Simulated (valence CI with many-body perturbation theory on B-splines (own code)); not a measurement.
## Energy levels of Fl⁶³⁺

Method: configuration interaction combined with many-body perturbation theory (CI+MBPT): five valence electrons over a frozen Dirac-Fock core [Kr] 4d10, radial functions for each j: 7 s, 7 p, 7 d, 7 f, 4 g, 2 h, with the one-electron correlation potential Σ1, the two-electron term Σ2, the three-electron term Σ3, Breit, model QED; selected CI, second order for the rest, scaled by the run's own slope (own B-spline code, finite nucleus).

The last digits are not significant, and no measured levels were compared; by estimate large intervals hold to a few tenths of a per cent, small ones and those within an open d or f shell to about a per cent. Among the levels kept, up to 440 cm⁻¹ of a level comes from second order outside the variational space, and about a tenth of that is noise between levels of different J, which matters for small intervals. Only levels of the ground parity were solved; by the run's estimate the other parity begins above the list, which can be wrong where configurations are misplaced. The start configuration was taken from a lighter ion of the sequence.

Levels 1 to 45 of 50, with energies above the lowest level, (4f5/2^5) J=5/2. "Leading %" is the weight of the configuration and term that name the level; weights of strongly mixed levels are sums over their largest components and can fall short. In the jj column 3d3/2^4 stands for four electrons in 3d with j = 3/2. Lifetimes count E1, E2, E3, M1 and M2 decay at the calculated energies, and are blank where another channel may lead or the interval is too uncertain; long ones can be off by a factor of two.

```tsv
No.	Configuration	Term	J	E (eV)	Leading %	g	Lifetime	Leading jj
1	4f5	4G°	5/2	0.00	33	0.790		4f5/2^5 (98 %)
2	4f5	4G°	7/2	42.17	40	0.991	724 ns	4f5/2^4 4f7/2 (99 %)
3	4f5	6H°	5/2	43.96	29	0.910	847 ns	4f5/2^4 4f7/2 (98 %)
4	4f5	4F°	3/2	45.08	39	0.826	1.39 μs	4f5/2^4 4f7/2 (99 %)
5	4f5	4D°	1/2	47.89	37	0.035	1.60 ms	4f5/2^4 4f7/2 (98 %)
6	4f5	2L°	15/2	48.12	31	0.982		4f5/2^4 4f7/2 (99 %)
7	4f5	2H°	9/2	50.13	26	0.997	236 μs	4f5/2^4 4f7/2 (97 %)
8	4f5	2I°	11/2	51.74	23	0.988	38.1 ms	4f5/2^4 4f7/2 (98 %)
9	4f5	2K°	13/2	52.60	25	0.979	2.82 ms	4f5/2^4 4f7/2 (97 %)
10	4f5	2G°	7/2	55.72	23	1.026	26.0 μs	4f5/2^4 4f7/2 (94 %)
11	4f5	2H°	9/2	59.06	20	1.030	185 μs	4f5/2^4 4f7/2 (95 %)
12	4f5	2D°	5/2	61.26	21	1.181	9.65 μs	4f5/2^4 4f7/2 (96 %)
13	4f5	2H°	11/2	63.27	25	1.052	264 μs	4f5/2^4 4f7/2 (95 %)
14	4f5	4P°	3/2	64.09	25	1.424	49.7 μs	4f5/2^4 4f7/2 (98 %)
15	4f5	4D°	7/2	78.71	26	1.187	21.6 μs	4f5/2^4 4f7/2 (95 %)
16	4f5	6H°	9/2	88.31	43	1.057	409 ns	4f5/2^3 4f7/2^2 (97 %)
17	4f5	6F°	5/2	90.26	34	0.923	392 ns	4f5/2^3 4f7/2^2 (98 %)
18	4f5	4M°	15/2	91.17	36	1.041	823 ns	4f5/2^3 4f7/2^2 (99 %)
19	4f5	6F°	7/2	91.21	23	1.087	488 ns	4f5/2^3 4f7/2^2 (95 %)
20	4f5	4F°	3/2	92.10	44	0.787	588 ns	4f5/2^3 4f7/2^2 (98 %)
21	4f5	6H°	11/2	92.30	37	1.047	791 ns	4f5/2^3 4f7/2^2 (96 %)
22	4f5	6F°	1/2	92.32	47	0.154	560 ns	4f5/2^3 4f7/2^2 (97 %)
23	4f5	4L°	13/2	93.27	29	1.040	892 ns	4f5/2^3 4f7/2^2 (97 %)
24	4f5	4M°	17/2	93.31	50	1.015	1.19 μs	4f5/2^3 4f7/2^2 (100 %)
25	4f5	4F°	5/2	94.99	20	1.178	616 ns	4f5/2^3 4f7/2^2 (95 %)
26	4f5	4G°	7/2	96.66	36	0.968	1.12 μs	4f5/2^3 4f7/2^2 (97 %)
27	4f5	4I°	9/2	96.97	24	1.074	1.00 μs	4f5/2^3 4f7/2^2 (95 %)
28	4f5	2N°	21/2	97.67	46	1.019		4f5/2^3 4f7/2^2 (99 %)
29	4f5	4L°	15/2	97.83	45	1.001	1.79 μs	4f5/2^3 4f7/2^2 (98 %)
30	4f5	2N°	19/2	97.96	39	1.018	1.52 ms	4f5/2^3 4f7/2^2 (98 %)
31	4f5	4P°	3/2	98.24	39	1.612	1.24 μs	4f5/2^3 4f7/2^2 (98 %)
32	4f5	4H°	9/2	98.77	36	1.033	1.47 μs	4f5/2^3 4f7/2^2 (97 %)
33	4f5	2M°	17/2	98.85	53	0.991	801 μs	4f5/2^3 4f7/2^2 (99 %)
34	4f5	4K°	13/2	99.18	28	0.995	1.61 μs	4f5/2^3 4f7/2^2 (98 %)
35	4f5	2H°	11/2	99.20	25	0.992		4f5/2^3 4f7/2^2 (97 %)
36	4f5	2K°	13/2	100.35	32	1.007	2.75 μs	4f5/2^3 4f7/2^2 (98 %)
37	4f5	4I°	9/2	101.68	26	1.031	978 ns	4f5/2^3 4f7/2^2 (98 %)
38	4f5	4G°	11/2	101.84	26	1.128	1.02 μs	4f5/2^3 4f7/2^2 (92 %)
39	4f5	4G°	5/2	102.85	36	0.853	2.08 μs	4f5/2^3 4f7/2^2 (97 %)
40	4f5	2K°	15/2	103.75	41	1.055	4.48 μs	4f5/2^3 4f7/2^2 (98 %)
41	4f5	2F°	7/2	104.43	27	1.129	1.51 μs	4f5/2^3 4f7/2^2 (96 %)
42	4f5	4G°	5/2	105.64	43	1.036	703 ns	4f5/2^3 4f7/2^2 (98 %)
43	4f5	2H°	11/2	105.72	31	0.967	1.57 μs	4f5/2^3 4f7/2^2 (98 %)
44	4f5	4H°	7/2	106.96	35	0.862	2.54 μs	4f5/2^3 4f7/2^2 (98 %)
45	4f5	2D°	3/2	107.05	31	1.213	1.33 μs	4f5/2^3 4f7/2^2 (98 %)
```

Where two levels of one J and parity lie close, their mixing, g and order are uncertain.

The ionisation energy to 4f4 3H_4 of the next ion comes out as 4186.3 eV. All 50 levels together are meant to be complete up to 112.19 eV.

The calculation behind this took 7.3 min of wall time on one thread of Intel Xeon at 2.3 GHz. The host was shared, so the time is rough.
